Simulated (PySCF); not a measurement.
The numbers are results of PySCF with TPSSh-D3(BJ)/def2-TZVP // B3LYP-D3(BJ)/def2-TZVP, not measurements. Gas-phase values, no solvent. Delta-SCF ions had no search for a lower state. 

Reference species (SMILES): `[SiH2]=[Si]1CO1` (neutral, multiplicity 1).

- HOMO–LUMO gap: 3.20 eV
- vertical ionisation energy (Delta-SCF): 8.38 eV
- LUMO: -2.91 eV

Changed species: `O1C([SiH3])=[SiH]1`.

Predict the effect on the HOMO–LUMO gap, vertical ionisation energy (Delta-SCF) and LUMO.

the HOMO–LUMO gap rises by 0.07 eV, to 3.27 eV; the vertical ionisation energy (Delta-SCF) rises by 0.21 eV, to 8.59 eV; the LUMO increases by 0.10 eV, to -2.81 eV.
